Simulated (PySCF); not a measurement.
C₂H₄FNOSi, SMILES C[Si@@H](F)OC#N.

The structure is a stationary point at PBE0-D3(BJ)/def2-SVP. The structure was generated by enumeration; whether it is a known compound was not checked. The values are those of a single conformer.

Two levels are set side by side: TDA-PBE/def2-SVPD (PySCF) and TDA-CAM-B3LYP/def2-SVPD (PySCF). Vertical, same geometry. The lowest singlet is HOMO→LUMO 98 % with PBE and HOMO→LUMO+1 45 %, HOMO→LUMO 39 % with the other functional; states are paired by order. Differences are taken from unrounded values.

| quantity | TDA-CAM-B3LYP |
|---|---|
| lowest singlet excitation (eV) | 7.56 |
| lowest triplet excitation (TDA) (eV) | 6.59 |

What does TDA-PBE give, and how far is it from TDA-CAM-B3LYP? (Estimate from the structure and the level; the computed values follow.)


```csv
quantity,TDA-PBE,TDA-PBE minus TDA-CAM-B3LYP
lowest singlet excitation (eV),6.59,-0.97
lowest triplet excitation (TDA) (eV),6.34,-0.25
```

A lower first singlet is the usual sign of a functional without exact exchange. Differences between two approximate levels are no errors against the true value.

Rough cost on one machine, each run with all the roots and properties that it gave: TDA-CAM-B3LYP against TDA-PBE about 4 times.
